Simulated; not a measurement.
Ga V, configuration [Ar] 3d8 4p1 (not the ground configuration). Calculated with a radial shooting solver on a logarithmic mesh with Libxc functionals: non-relativistic Kohn-Sham, revPBE, spin-polarised, spherical densities, point nucleus; open shells are filled with parallel spins first.

Normalised radial functions P(r) = r R(r), r in bohr:

| r | 3s up | 3s down | 4p up |
|---|---|---|---|
| 0.001845 | 0.0719 | 0.0716 | 0.0004 |
| 0.002403 | 0.0919 | 0.0916 | 0.0007 |
| 0.003129 | 0.1170 | 0.1166 | 0.0011 |
| 0.004074 | 0.1478 | 0.1473 | 0.0019 |
| 0.005305 | 0.1850 | 0.1844 | 0.0031 |
| 0.006908 | 0.2286 | 0.2278 | 0.0051 |
| 0.008923 | 0.2762 | 0.2753 | 0.0082 |
| 0.01162 | 0.3282 | 0.3271 | 0.0134 |
| 0.01513 | 0.3780 | 0.3767 | 0.0215 |
| 0.0197 | 0.4162 | 0.4148 | 0.0340 |
| 0.02565 | 0.4288 | 0.4273 | 0.0525 |
| 0.03314 | 0.3987 | 0.3973 | 0.0780 |
| 0.04315 | 0.3033 | 0.3022 | 0.1131 |
| 0.05618 | 0.1266 | 0.1261 | 0.1562 |
| 0.07316 | -0.1294 | -0.1291 | 0.2019 |
| 0.09526 | -0.4261 | -0.4247 | 0.2379 |
| 0.124 | -0.6743 | -0.6720 | 0.2434 |
| 0.1602 | -0.7452 | -0.7424 | 0.1958 |
| 0.2086 | -0.5261 | -0.5235 | 0.0748 |
| 0.2717 | 0.0074 | 0.0087 | -0.1085 |
| 0.3538 | 0.6965 | 0.6954 | -0.2988 |
| 0.4606 | 1.2412 | 1.2389 | -0.4025 |
| 0.5998 | 1.3834 | 1.3823 | -0.3314 |
| 0.7748 | 1.1241 | 1.1254 | -0.0771 |
| 1.009 | 0.6702 | 0.6725 | 0.3009 |
| 1.314 | 0.2861 | 0.2877 | 0.6484 |
| 1.711 | 0.0824 | 0.0832 | 0.8103 |
| 2.228 | 0.0146 | 0.0148 | 0.7118 |
| 2.9 | 0.0014 | 0.0014 | 0.4375 |
| 3.747 | 0.0001 | 0.0001 | 0.1869 |
| 4.879 | 0.0000 | 0.0000 | 0.0470 |
| 6.353 | 0.0000 | 0.0000 | 0.0061 |

3s up: eigenvalue -214.22 eV, 2 radial nodes at r = 0.0646, 0.271 bohr, <r> = 0.651 bohr, 90 % of the charge inside 0.969 bohr. 3s down: eigenvalue -211.30 eV, 2 radial nodes at r = 0.0646, 0.271 bohr, <r> = 0.652 bohr, 90 % of the charge inside 0.971 bohr. 4p up: eigenvalue -44.140 eV, 2 radial nodes at r = 0.234, 0.821 bohr, <r> = 1.97 bohr, 90 % of the charge inside 2.88 bohr.

The run behind this took 0.16 s on one thread (processor not recorded).
